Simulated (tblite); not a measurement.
Parent: `[CH3:1][n:2]1[n:3][cH:4][c:5]([F:6])[n:7]1`, C3H4FN3.

Computed geometry: GFN2-xTB, gas phase. One conformer each, not checked by frequencies here.

```csv
coordinate of the parent,value
C1–N2,1.430 Å
N2–N3,1.307 Å
N3–C4,1.326 Å
C4–C5,1.397 Å
C5–F6,1.323 Å
C5–N7,1.324 Å
N2–N7,1.312 Å
C1–N2–N3,122.6°
C1–N2–N7,122.3°
N3–N2–N7,115.1°
N2–N3–C4,105.5°
N3–C4–C5,106.5°
C4–C5–F6,128.3°
C4–C5–N7,109.2°
F6–C5–N7,122.5°
N2–N7–C5,103.7°
```

Problem. How does the shared frame change in `[F:1][c:2]1[cH:3][cH:4][cH:5][c:6](-[n:7]2[n:8][cH:9][c:10]([F:11])[n:12]2)[cH:13]1` with C5–C6–N7–N8 180°, C8H5F2N3? Atoms pair as N2 = N7, N3 = N8, C4 = C9, C5 = C10, F6 = F11, N7 = N12 (parent first).

Solution. 
```json
{"parent": "N2–N3", "relative": "N7–N8", "value in the relative": "1.315 Å", "change": "+0.008"}
{"parent": "N3–C4", "relative": "N8–C9", "value in the relative": "1.320 Å", "change": "-0.006"}
{"parent": "C4–C5", "relative": "C9–C10", "value in the relative": "1.403 Å", "change": "+0.006"}
{"parent": "C5–F6", "relative": "C10–F11", "value in the relative": "1.321 Å", "change": "-0.002"}
{"parent": "C5–N7", "relative": "C10–N12", "value in the relative": "1.319 Å", "change": "-0.005"}
{"parent": "N2–N7", "relative": "N7–N12", "value in the relative": "1.319 Å", "change": "+0.007"}
{"parent": "N3–N2–N7", "relative": "N8–N7–N12", "value in the relative": "114.7°", "change": "-0.4"}
{"parent": "N2–N3–C4", "relative": "N7–N8–C9", "value in the relative": "105.5°", "change": "0.0"}
{"parent": "N3–C4–C5", "relative": "N8–C9–C10", "value in the relative": "106.7°", "change": "+0.2"}
{"parent": "C4–C5–F6", "relative": "C9–C10–F11", "value in the relative": "128.0°", "change": "-0.3"}
{"parent": "C4–C5–N7", "relative": "C9–C10–N12", "value in the relative": "109.3°", "change": "+0.1"}
{"parent": "F6–C5–N7", "relative": "F11–C10–N12", "value in the relative": "122.6°", "change": "+0.1"}
{"parent": "N2–N7–C5", "relative": "N7–N12–C10", "value in the relative": "103.8°", "change": "+0.1"}
```

Of the parent's bonds, N2–N3 and N2–N7 change most and about equally (+0.007 to +0.008 Å). Bonds of the relative outside the shared frame: F1–C2 1.345, C2–C3 1.385, C3–C4 1.385, C4–C5 1.383, C5–C6 1.390, C6–N7 1.394, C6–C13 1.390, C2–C13 1.381 Å.

Of two timed runs behind this (GFN2-xTB geometry optimisation; inputs of 11 to 18 atoms), the shorter took 0.06 s of wall time and the longer 0.16 s, on one thread of Arm Neoverse V1 or Intel Xeon 6975P-C. The hosts were shared with other jobs, which can slow a run.
